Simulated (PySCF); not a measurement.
[ThON]−: from a saddle point downhill

PySCF 2.14.0, RKS PBE, Th Stuttgart RSC 1997 with ECP60, O def2-SVP, N def2-SVP; non-relativistic Hamiltonian with scalar-relativistic core potentials where named; density fitting; no spin-orbit coupling. Relaxed within the symmetry of its start, the geometry (C∞v) is

```xyz
3

Th    0.0000    0.0000   -0.0213
O     0.0000    0.0000    1.9756
N     0.0000    0.0000   -1.9035
```

and its lowest harmonic modes are -113, -113, 630, 827 cm⁻¹ (negative: unstable). It was moved along the lowest mode and relaxed again, within the group Cs that the move left.

**Question.** Where does it end, and how much lower?

**Answer.** In Cs, 0.320 eV lower, after 16 steps:
```xyz
3

Th   -0.5324    0.0150   -0.0207
O     0.4506   -0.0127    1.6925
N     0.5086   -0.0143   -1.6211
```

**Question.** How do the contacts change?

**Answer.** 
```tsv
contact	saddle (Å)	end (Å)
Th1–O2 (O)	1.997	1.975
Th1–N3 (N)	1.882	1.909
```


No frequency check is given for the end, and other unstable modes may remain.

State: singlet.

Timing: 4 timed runs behind this (inputs of 3 atoms) took 55 s to 3.8 min of wall time each, on 2 threads of Arm Neoverse V2. The hosts were shared with other jobs.
